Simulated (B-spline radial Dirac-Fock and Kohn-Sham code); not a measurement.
Calculated with an atomic code on a B-spline grid, using Dirac-Fock energy differences between relaxed states, corrected for Breit and QED terms. Free atoms and ions in their tabulated ground configurations, energies from the vacuum level.

Problem. Order these levels by binding energy, lowest first.
A. Mt⁷⁺ 6p3/2
B. La⁴⁺ 4p1/2
C. Md⁺ 5d5/2
D. Np⁴⁺ 5d5/2
E. Ru³⁺ 4s
F. Es⁵⁺ 5d3/2

Solution. E (126.3 eV), A (138.5 eV), D (150.8 eV), C (156.7 eV), F (221.6 eV), B (274.0 eV).
